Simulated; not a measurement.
Reaction (hydrogenolysis of the Si–O bond): `O[SiH2]C[SiH2]Cl` + H₂ → `[SiH3]C[SiH2]Cl` + H₂O

Isolated molecules relaxed with PBE0-D4/def2-TZVP; ΔE leaves out vibrations. CBS: MP2 limit from def2 TZ/QZ plus the TZ coupled-cluster correction, frozen cores. This one scheme is used for every species. Functionals use def2-TZVPP. B3LYP here is the variant with VWN-RPA as its local correlation; programs differ in this. Each species was taken in one conformer, which may not be the lowest.

`O[SiH2]C[SiH2]Cl`:

Cartesian coordinates in Å:
```
O -2.097 0.494 -0.222
Si -0.688 1.332 -0.033
C 0.806 0.241 -0.300
Si 0.642 -1.443 0.470
Cl 2.454 -2.429 0.409
H -2.379 0.267 -1.108
H -0.633 2.488 -0.971
H -0.706 1.814 1.368
H 1.678 0.743 0.136
H 1.005 0.121 -1.370
H 0.246 -1.347 1.895
H -0.327 -2.280 -0.275
```

H₂:

```xyz
2

H     0.367   -0.032    0.060
H    -0.367    0.032   -0.060
```

`[SiH3]C[SiH2]Cl`:

Z-matrix (Å, degrees):
```
Si
C 1 1.877
H 1 1.486 2 110.5
H 1 1.487 2 110.2 3 120.2
H 1 1.487 2 110.2 3 -120.2
Si 2 1.856 1 114.4 3 -179.9
H 2 1.095 1 108.8 3 -58.2
H 2 1.095 1 108.8 3 58.4
Cl 6 2.062 2 110.3 1 -179.8
H 6 1.483 2 111.0 1 -61.0
H 6 1.483 2 111.0 1 61.5
```

H₂O:

```xyz
3

O    -0.032    0.269    0.280
H     0.180   -0.662    0.385
H    -0.148    0.393   -0.664
```

(1) Is it downhill or uphill in electronic energy at CCSD(T)/CBS, and by how much? (An estimate is asked.)

(2) What do these levels give: PBE0-D4, B3LYP-D4, ωB97X-V, B2PLYP, PBE, r2SCAN, PBE0, B3LYP, MP2/def2-TZVPP, CCSD(T)/def2-TZVPP, HF/def2-QZVPP, SCS-MP2/def2-QZVPP? (Estimate.)

Largest T1 diagnostic among the species: 0.010.

Results:

(1) The program gave: Uphill: ΔE = +70.6 kJ/mol.

(2) The calculation gave: PBE0-D4 65.5, B3LYP-D4 73.1, ωB97X-V 71.5, B2PLYP 71.9, PBE 62.7, r2SCAN 75.5, PBE0 62.4, B3LYP 67.6, MP2/def2-TZVPP 76.4, CCSD(T)/def2-TZVPP 69.8, HF/def2-QZVPP 66.6, SCS-MP2/def2-QZVPP 74.5 kJ/mol.

The D4 term adds +5.6 kJ/mol with B3LYP and +3.1 kJ/mol with PBE0; it sums over pairs of atoms, weighted by their polarisabilities, and B3LYP, whose exchange is more repulsive, gets the larger term. In def2-TZVPP, CCSD(T) changes the Hartree–Fock value by +3.7 kJ/mol (the triples alone add +2.1 kJ/mol) and MP2 changes it by +10.3 kJ/mol.

Wall times of runs on species here (2 to 12 atoms): CCSD(T)/def2-QZVPP single point (2 runs), 0.15 to 1.4 s each on 2 threads; PBE0-D4/def2-TZVP vibrational analysis (3 runs), 0.15 s to 3.5 min each on 2 to 4 threads; B3LYP-D4/def2-TZVPP single point (4 runs), 0.1 to 8.5 s each on 2 to 4 threads; wB97X-V/def2-TZVPP single point (4 runs), 0.15 to 14 s each on 2 to 4 threads; MP2/def2-QZVPP single point (2 runs), 30 to 32 s each on 4 threads; CCSD(T)/def2-TZVPP single point (4 runs), 0.1 s to 4.1 min each on 2 to 4 threads. The processor was Arm Neoverse V2 (where recorded). Some hosts were shared, so the times are rough. The program was a development build.
